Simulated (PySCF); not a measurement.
A series of related open-shell species. All by UKS PBE0 (IGLO-III on C Cl F, def2-TZVP with uncontracted s and p shells and three added tight s functions on Cr, pcH-1 on H) in PySCF, non-relativistic with spin–orbit coupling as a perturbation, on PBE0-D3(BJ)/def2-SVP geometries; isolated species, one conformer each; SCF stability not tested. Couplings are magnitudes for isotopes of over 50 % abundance, averaged over nuclei equivalent by connectivity (but not across a short bond from an atom whose three angles sum to over 350°); populations are Mulliken's. Density functionals tend to give g shifts of 3d metal centres too small in size.

```tsv
species	change	⟨S²⟩	g1	g2	g3	largest spin population on	largest couplings
CrCl2 (quintet state)	none (reference member)	6.043	1.9661	1.9720	1.9949	chromium bonded to 2 Cl (4.13)	none above 0.05 mT
CrF2 (quintet state)	ligand (both): Cl to F	6.018	1.9771	1.9879	1.9941	chromium bonded to 2 F (4.00)	2 × 19F 4 MHz
```

Q: Predict the same entries for CrMe2 (`[CH3][Cr][CH3]`) [quintet] (ligand (both): Cl to Me).

A: ⟨S²⟩: 6.110; g1: 1.9891; g2: 1.9974; g3: 1.9987; largest spin population on: chromium bonded to 2 C (4.43); largest couplings: 6 × 1H 6 MHz. The Mulliken spin populations are largest on Cr1 (+4.43), C2 (-0.26) and C6 (-0.26). No atom but Cr1 exceeds +0.15. The positive populations add up to 4.52 and the negative ones to -0.52, together 2S = 4.

Q: Which has the highest and which the lowest g_iso, and which the widest g anisotropy?

A: Highest: CrMe2 (quintet state) (1.9951, largest spin population on chromium bonded to 2 C). Lowest: CrCl2 (quintet state) (1.9776, largest spin population on chromium bonded to 2 Cl). Widest: CrCl2 (quintet state), g3 − g1 = 0.0288, which alone would spread the powder pattern at 94 GHz over 49.4 mT.

Cost: 3 timed runs behind this (inputs of 3 to 9 atoms) took 38 to 83 s of wall time each, on one thread of various Arm Neoverse and Intel Xeon processors. The hosts were shared with other jobs, which can slow a run.
